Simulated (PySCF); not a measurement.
C3H5FOSi, SMILES FC[Si@H](C#C)O. Atoms are numbered in the order given.

```xyz
11

C      2.5409     0.6620    -0.8561
C      1.3404     0.5465    -0.6178
Si    -0.4543     0.3843    -0.2434
O     -1.0041     1.6868     0.6669
C     -0.7599    -1.1376     0.8514
F     -0.4513    -2.2882     0.1255
H      3.5984     0.7574    -1.0677
H     -1.1812     0.2407    -1.5493
H     -0.7347     2.5652     0.3471
H     -1.8246    -1.1756     1.1786
H     -0.1313    -1.0946     1.7696
```
Charge 0, spin multiplicity 1.

Geometry optimised at PBE-D3(BJ)/def2-SVP. The structure was generated by enumeration; whether it is a known compound was not checked. The values are those of a single conformer.

Vertical ionisation energy (IE) and electron affinity (EA) in eV. Rows of orbital energies are one-electron estimates. Where ΔSCF, EOM or ADC give a negative EA the extra electron is unbound and the value depends on the basis.

```tsv
level	IE	EA
−ε(HOMO), −ε(LUMO), B3LYP/def2-TZVP (PySCF)	7.96	1.02
−ε(HOMO), −ε(LUMO), PBE/def2-TZVP (PySCF)	6.86	1.72
```
